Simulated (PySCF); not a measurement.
Intended: C$_{6}$H$_{4}$Cl, charge +1, singlet, geometry from GFN2-xTB (a state made from the parent by changing its charge), CCSD/STO-3G run with PySCF.

Input for PySCF:
```python
from pyscf import gto, scf, cc

mol = gto.M(
    atom='''
Cl    1.93825069    1.04882747    0.02645322
C     0.45458217    0.24089651    0.00614659
C     0.46445102   -1.19249117   -0.00999275
C    -0.76461497   -1.66688391   -0.02461017
C    -2.01873151   -1.25018804   -0.02933668
C    -1.96135740    0.16892572   -0.01285265
C    -0.78457867    0.88006295    0.00404910
H     1.38960991   -1.74343539   -0.00926089
H    -2.94210276   -1.79994508   -0.04250556
H    -2.92020087    0.67064053   -0.01439491
H    -0.81607190    1.96074060    0.01603603
''',
    basis='sto-3g',
    charge=1,
    verbose=4,
)

mf = scf.RHF(mol)
mf.max_cycle = 2
mf.kernel()

mycc = cc.CCSD(mf)
mycc.kernel()
print('E(CCSD) = %.10f' % mycc.e_tot)
```

Output, abridged:

```
SCF max_cycles = 2
direct_scf = True
direct_scf_tol = 1e-13
Set gradient conv threshold to 3.16228e-05
Initial guess from minao.
init E= -683.271388393884
  HOMO = -0.190009143188263  LUMO = -0.0298061015167159  gap/eV = 4.35935
cycle= 1 E= -680.840772794347  delta_E= 2.43  |g|= 0.506  |ddm|= 4.76
  HOMO = -0.516062460349016  LUMO = -0.273610171507386  gap/eV = 6.59746
cycle= 2 E= -680.949805906985  delta_E= -0.109  |g|= 0.165  |ddm|= 1.05
SCF not converged.
SCF energy = -680.949805906985

******** <class 'pyscf.cc.ccsd.CCSD'> ********
CC2 = 0
CCSD nocc = 28, nmo = 43
max_cycle = 50
direct = 0
conv_tol = 1e-07
conv_tol_normt = 1e-05
diis_space = 6
diis_start_cycle = 0
diis_start_energy_diff = 1e+09
Init t2, MP2 energy = -681.321847587036  E_corr(MP2) -0.372041680050755
Init E_corr(CCSD) = -0.383682609225354
cycle = 1  E_corr(CCSD) = -0.405224523137549  dE = -0.0215419139  norm(t1,t2) = 0.0924737
cycle = 2  E_corr(CCSD) = -0.426995629341709  dE = -0.0217711062  norm(t1,t2) = 0.0413284
cycle = 3  E_corr(CCSD) = -0.429954971783856  dE = -0.00295934244  norm(t1,t2) = 0.0231513
cycle = 4  E_corr(CCSD) = -0.437230941711322  dE = -0.00727596993  norm(t1,t2) = 0.0133945
cycle = 5  E_corr(CCSD) = -0.438928146859232  dE = -0.00169720515  norm(t1,t2) = 0.00564589
cycle = 6  E_corr(CCSD) = -0.438791297826928  dE = 0.000136849032  norm(t1,t2) = 0.00226986
cycle = 7  E_corr(CCSD) = -0.438668405094138  dE = 0.000122892733  norm(t1,t2) = 0.000954146
cycle = 8  E_corr(CCSD) = -0.438652905373268  dE = 1.54997209e-05  norm(t1,t2) = 0.000435115
cycle = 9  E_corr(CCSD) = -0.438642553395826  dE = 1.03519774e-05  norm(t1,t2) = 0.000260904
cycle = 10  E_corr(CCSD) = -0.438647724806113  dE = -5.17141029e-06  norm(t1,t2) = 0.00012474
cycle = 11  E_corr(CCSD) = -0.438649555361844  dE = -1.83055573e-06  norm(t1,t2) = 7.12197e-05
cycle = 12  E_corr(CCSD) = -0.438653536252323  dE = -3.98089048e-06  norm(t1,t2) = 3.53735e-05
cycle = 13  E_corr(CCSD) = -0.438655499227992  dE = -1.96297567e-06  norm(t1,t2) = 2.06789e-05
cycle = 14  E_corr(CCSD) = -0.438656398777772  dE = -8.9954978e-07  norm(t1,t2) = 1.01541e-05
cycle = 15  E_corr(CCSD) = -0.438657188913339  dE = -7.90135567e-07  norm(t1,t2) = 6.14449e-06
cycle = 16  E_corr(CCSD) = -0.438657618305313  dE = -4.29391974e-07  norm(t1,t2) = 2.90385e-06
cycle = 17  E_corr(CCSD) = -0.438657690464852  dE = -7.21595387e-08  norm(t1,t2) = 1.35918e-06
CCSD converged
E(CCSD) = -681.3884635974498  E_corr = -0.438657690464852
E(CCSD) = -681.3884635974
```

Q: What went wrong, and how is it mended?

A: The correlated step ran on an unconverged SCF. The run doesn't converge: `SCF not converged.`. Mend: converge the SCF first.
```diff
 mf = scf.RHF(mol)
-mf.max_cycle = 2
 mf.kernel()
```
The mended run converges to -681.38981 Eh.
